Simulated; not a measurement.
mer-CrBr3(THF)3 (C₁₂H₂₄Br₃CrO₃): single points at one geometry.

```yaml
crystal:
  periodic: [false, false, false]
  atoms:
    - {symbol: Br, position_ang: [1.291083, 0.027968, 2.295798]}
    - {symbol: Br, position_ang: [0.396892, -0.131300, -2.595686]}
    - {symbol: Br, position_ang: [3.330199, -0.224247, -0.595034]}
    - {symbol: C, position_ang: [-2.161200, -0.679804, -0.508612]}
    - {symbol: C, position_ang: [-3.437448, -0.463208, 0.299429]}
    - {symbol: C, position_ang: [-3.223740, 0.947518, 0.864885]}
    - {symbol: C, position_ang: [-1.742797, 0.917788, 1.224122]}
    - {symbol: C, position_ang: [0.308064, 2.823137, -1.172816]}
    - {symbol: C, position_ang: [0.640930, 4.248115, -0.752404]}
    - {symbol: C, position_ang: [2.066621, 4.085036, -0.209070]}
    - {symbol: C, position_ang: [1.976403, 2.771532, 0.556020]}
    - {symbol: C, position_ang: [0.377004, -2.882509, 1.062123]}
    - {symbol: C, position_ang: [0.389792, -4.330375, 0.591235]}
    - {symbol: C, position_ang: [1.524203, -4.309507, -0.442574]}
    - {symbol: C, position_ang: [1.287478, -2.986702, -1.159907]}
    - {symbol: Cr, position_ang: [0.951148, -0.066313, -0.169352]}
    - {symbol: O, position_ang: [-1.140559, 0.068960, 0.208983]}
    - {symbol: O, position_ang: [0.970788, 1.989911, -0.175422]}
    - {symbol: O, position_ang: [0.713366, -2.110180, -0.130251]}
    - {symbol: H, position_ang: [-1.829927, -1.734697, -0.575380]}
    - {symbol: H, position_ang: [-2.219773, -0.276737, -1.541226]}
    - {symbol: H, position_ang: [-4.348009, -0.557630, -0.323577]}
    - {symbol: H, position_ang: [-3.511358, -1.200985, 1.126169]}
    - {symbol: H, position_ang: [-3.423844, 1.711004, 0.083612]}
    - {symbol: H, position_ang: [-3.863915, 1.176879, 1.738997]}
    - {symbol: H, position_ang: [-1.234229, 1.900253, 1.191021]}
    - {symbol: H, position_ang: [-1.543453, 0.467607, 2.219122]}
    - {symbol: H, position_ang: [-0.769568, 2.568599, -1.162507]}
    - {symbol: H, position_ang: [0.713591, 2.561826, -2.171077]}
    - {symbol: H, position_ang: [0.567262, 4.956885, -1.600371]}
    - {symbol: H, position_ang: [-0.045502, 4.597221, 0.048206]}
    - {symbol: H, position_ang: [2.789429, 3.994249, -1.046483]}
    - {symbol: H, position_ang: [2.392644, 4.922245, 0.438273]}
    - {symbol: H, position_ang: [2.909606, 2.177164, 0.572699]}
    - {symbol: H, position_ang: [1.605016, 2.891617, 1.594271]}
    - {symbol: H, position_ang: [-0.600540, -2.517844, 1.434530]}
    - {symbol: H, position_ang: [1.141472, -2.675021, 1.838055]}
    - {symbol: H, position_ang: [0.565546, -5.035010, 1.428447]}
    - {symbol: H, position_ang: [-0.574188, -4.601923, 0.109704]}
    - {symbol: H, position_ang: [2.510819, -4.299015, 0.067002]}
    - {symbol: H, position_ang: [1.503983, -5.170260, -1.138834]}
    - {symbol: H, position_ang: [2.202745, -2.494395, -1.541399]}
    - {symbol: H, position_ang: [0.543935, -3.057840, -1.980719]}
basis:
  gaussian: {orbitals: STO-3G}
magnetization: {spin_polarized: true, initial_magnetization: 3}
hamiltonian: {xc: hf}
scf: {omitted_lower_state_checks: [starts]}
output: {orbitals: {seedname: orbitals}}
```

The file start.molden holds the orbitals of an earlier run on this structure, at another level or in another basis.

```sh
$ dft run in.yaml --threads 2 --pin off --events-out ev --progress --plain --max-ram 20480MiB --backend cuda --devices 0, --max-vram 18GiB
```

Output, abridged:

```
Functional definition: HF
  name "HF"
  cite "Fock, Z. Phys. 61, 126 (1930) doi:10.1007/BF01340294"
  parent pbe
  exchange = exact_x
  correlation = 0
these checks for a lower state are left out or cut short: starts
2275 factors; integrals over basis functions are off by at most 1.1e-4 eV
mean field evaluation 1: about -254431.8087 eV, gradient 4.5e1 eV
mean field evaluation 2: about -254433.2286 eV, gradient 4.5e1 eV
mean field evaluation 4: about -254458.8760 eV, gradient 1.5e1 eV
mean field evaluation 8: about -254460.4625 eV, gradient 2.6e-1 eV
mean field -254460.46498213 eV, -9351.2496085952 hartree, gradient 4.1e-5 eV, S^2 3.768561; 0 other end points of the search recorded, 0 dependent functions left out
reference -254460.46498213 eV, -9351.2496085952 hartree; 126, 123 occupied and 45, 48 virtual orbitals, 2275 factors
Total energy: -254460.46498213 eV, -9351.2496085952 hartree
Checks for a lower state left out: starts
```

It took 4.3 s on 2 threads of AMD EPYC 7R13 on a shared host and a share (18 GiB) of an NVIDIA H100 80GB HBM3, peak host memory 0.86 GiB.

As the first input, with `gaussian: {orbitals: def2-TZVP, fitting: {mean_field: def2-universal-jkfit}, initial_orbitals: start.molden}`, `hamiltonian: {xc: pbe0, dispersion: d4}` (abridged; 17 s):

```
Functional definition: PBE0
mean field -257497.68347333 eV, -9462.8653294462 hartree, gradient 2.2e-5 eV, S^2 3.806290
Total energy: -257499.24580681 eV, -9462.9227441425 hartree
Checks for a lower state left out: starts
```

First input, but with `gaussian: {orbitals: def2-SVP, fitting: {mean_field: def2-universal-jkfit}, initial_orbitals: start.molden}`, `hamiltonian: {xc: pbe, dispersion: d4}` (abridged; 7 s):

```
Functional definition: PBE
mean field -257437.78085596 eV, -9460.6639488613 hartree, gradient 2.6e-5 eV, S^2 3.793197
Total energy: -257439.55586678 eV, -9460.7291793060 hartree
Checks for a lower state left out: starts
```

As the first input, with `gaussian: {orbitals: def2-SVP, initial_orbitals: start.molden}`, `hamiltonian: {xc: pbe}`, `correlation: {method: rpa}` and without the key `output` (abridged; 13 s):

```
Functional definition: PBE
mean field -257437.76908579 eV, -9460.6635163157 hartree, gradient 2.4e-6 eV, S^2 3.793197
47 core orbitals not correlated: weight in the atoms' cores, before any rotation towards them, 1.000 or more for the frozen orbitals, at most 0.000 for the correlated occupied ones
Total energy: -257338.29588629 eV, -9457.0079436595 hartree
Checks for a lower state left out: starts
```

As the first input, with `gaussian: {orbitals: def2-TZVP, fitting: {mean_field: def2-universal-jkfit}, initial_orbitals: start.molden}`, `hamiltonian: {xc: r2scan, dispersion: d4}` (abridged; 16 s):

```
Functional definition: r2SCAN
mean field -257537.98134444 eV, -9464.3462488945 hartree, gradient 3.5e-5 eV, S^2 3.790988
Total energy: -257538.51617085 eV, -9464.3659034028 hartree
Checks for a lower state left out: starts
```

Geometry: PBE-D4/def2-SVP.

Correlated methods freeze 47 core orbitals; core or outer-core shells of Br, Cr are correlated, in sets that lack core-valence functions. Single mean-field runs in def2-SVP, def2-TZVP are fitted with def2-universal-jkfit.
